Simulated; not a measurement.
All-electron atom: Sg+ in [Rn] 5f14 6d3 7s2 (the NIST ground configuration).

Method: Dirac Kohn-Sham, relativistic LDA (MacDonald-Vosko exchange, VWN5 correlation), spin-unpolarised, spherical densities, finite nucleus; open shells fill j = l - 1/2 first; Fermi nuclear charge, rms radius 5.97 fm; computed with a radial shooting solver on a logarithmic mesh with Libxc functionals.

Energy parts (eV):
part                       energy
total                 -1105001.73
kinetic                1481305.17
electron-nucleus      -2974234.26
Hartree                 401258.37
exchange-correlation    -13331.00

Orbitals (lengths in bohr, moments of r in powers of bohr):
orbital  occ.  eigenvalue (eV)      <r^2>    <1/r>       <r^4>
1s1/2       2        -163690.2  0.0001725    161.4   9.017e-08
2s1/2       2        -32413.52   0.002474    42.39  0.00001125
2p1/2       2        -31483.46   0.001634    42.59   6.066e-06
2p3/2       4        -23661.29   0.002782    26.81  0.00001528
3s1/2       2        -8554.624    0.01616    15.10   0.0004003
3p1/2       2        -8113.113    0.01423    15.06   0.0003278
3p3/2       4        -6242.687    0.02019    10.85   0.0006390
3d3/2       4        -5555.459    0.01485    10.76   0.0003883
3d5/2       6        -5211.678    0.01639    10.05   0.0004637
4s1/2       2        -2364.900    0.07298    6.466    0.007620
4p1/2       2        -2153.941    0.07130    6.372    0.007443
4p3/2       4        -1632.373    0.09599    4.928     0.01333
4d3/2       4        -1302.633    0.09199    4.765     0.01289
4d5/2       6        -1213.077    0.09924    4.514     0.01493
4f5/2       6        -776.4616    0.08690    4.294     0.01288
4f7/2       8        -750.6375    0.09015    4.200     0.01380
5s1/2       2        -579.6832     0.2889    2.974      0.1163
5p1/2       2        -488.6284     0.3033    2.866      0.1302
5p3/2       4        -345.4810     0.4084    2.302      0.2364
5d3/2       4        -212.7235     0.4760    2.091      0.3366
5d5/2       6        -191.7851     0.5167    1.987      0.3976
5f5/2       6         -40.1261     0.8622    1.543       1.379
5f7/2       8         -36.4180     0.9139    1.499       1.570
6s1/2       2         -97.8932      1.321    1.262       2.488
6p1/2       2         -68.3877      1.579    1.143       3.667
6p3/2       4         -43.5575      2.347   0.8998       8.257
6d3/2       3         -12.7311      5.092   0.6154       45.71
6d5/2       0         -11.1621      5.886   0.5703       61.49
6f5/2       0          -0.9566      225.1  0.08751       85440
6f7/2       0          -0.9558      226.0  0.08723       85980
7s1/2       2         -14.1319      8.870   0.4502       117.2
7p1/2       0          -8.7008      13.22   0.3659       267.8
7p3/2       0          -6.4164      19.43   0.2981       572.4

The highest occupied level is 6d3/2 at -12.731 eV. The electron density at the nucleus is 2.009e+07 e/bohr^3.

Time and hardware: the calculation behind this took 0.24 s on one thread (processor not recorded).
